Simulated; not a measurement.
Total energies of Cu(IH)(SH) (C₃H₅CuN₂S) from the program at PBE0-D4/def2-TZVPD, gas phase (1 Eh = 27.2114 eV = 2625.5 kJ/mol). The reference geometry is relaxed at r2SCAN-D4/def2-SVP.

```xyz
12

Cu   -1.501   -0.965   -1.164
C    -0.191   -0.185   -0.094
N     0.388   -0.682    1.038
C     1.333    0.169    1.581
C     1.368    1.260    0.763
N     0.441    1.017   -0.234
H     0.131   -1.585    1.421
H     1.893   -0.063    2.483
H     1.965    2.167    0.810
H     0.233    1.648   -0.999
S    -3.009   -1.906   -2.363
H    -3.050   -0.874   -3.241
```

```json
{"state": "charge 0 singlet", "geometry": "reference", "energy (Eh)": "-2265.06288"}
{"state": "charge -1 doublet", "geometry": "reference", "energy (Eh)": "-2265.04679"}
{"state": "charge -1 doublet", "geometry": "relaxed at r2SCAN-D4/def2-SVPD", "energy (Eh)": "-2265.04726"}
{"state": "free Cu atom (doublet)", "geometry": "–", "energy (Eh)": "-1640.24421"}
{"state": "free C atom (triplet)", "geometry": "–", "energy (Eh)": "-37.80543"}
{"state": "free N atom (quartet)", "geometry": "–", "energy (Eh)": "-54.54388"}
{"state": "free H atom (doublet)", "geometry": "–", "energy (Eh)": "-0.50104"}
{"state": "free S atom (triplet)", "geometry": "–", "energy (Eh)": "-397.97420"}
```

(1) Work out the vertical electron affinity, to the doublet.

(2) How much does the charge -1 doublet relax, and what is the adiabatic electron affinity?

(3) What is the binding energy per atom against free atoms?

(1) E(charge 0 singlet) − E(charge -1 doublet) = -2265.06288 − (-2265.04679) = -0.01609 Eh = -0.44 eV; negative, so the extra electron isn't bound.

(2) Relaxation: -2265.04679 − (-2265.04726) = 0.00047 Eh = 0.01 eV. Adiabatic electron affinity: -0.01562 Eh = -0.43 eV, without zero-point energy. 

(3) Atoms: 1 × (-1640.24421) + 3 × (-37.80543) + 2 × (-54.54388) + 5 × (-0.50104) + 1 × (-397.97420) = -2263.22766 Eh. Binding: -2263.22766 − (-2265.06288) = 1.83522 Eh = 49.94 eV, or 4.16 eV for each of 12 atoms (no zero-point energy, no counterpoise term).

At PBE0-D4/def2-TZVPD the highest occupied level of the charge -1 doublet lies above zero (up to 1.45 eV). By energy differences it is unbound by 0.44 eV (vertical, against the charge 0 singlet, at PBE0-D4/def2-TZVPD) and held by the finite basis. At PBE0-D4/def2-TZVPD the highest occupied level of the relaxed charge -1 doublet lies above zero (up to 1.40 eV). By energy differences it is unbound by 0.43 eV (each at its own geometry, against the charge 0 singlet, at PBE0-D4/def2-TZVPD) and held by the finite basis.

Cost: 3 timed runs behind this (PBE0-D4/def2-TZVPD single point; inputs of 12 atoms) took 9.5 s to 1.8 min of wall time each, on 4 threads of Arm Neoverse V2. Launch command: `dft run in.yaml --threads 4 --pin off --events-out ev --progress --plain --max-ram 4787MiB`. The hosts were shared with other jobs. The program was a development build.
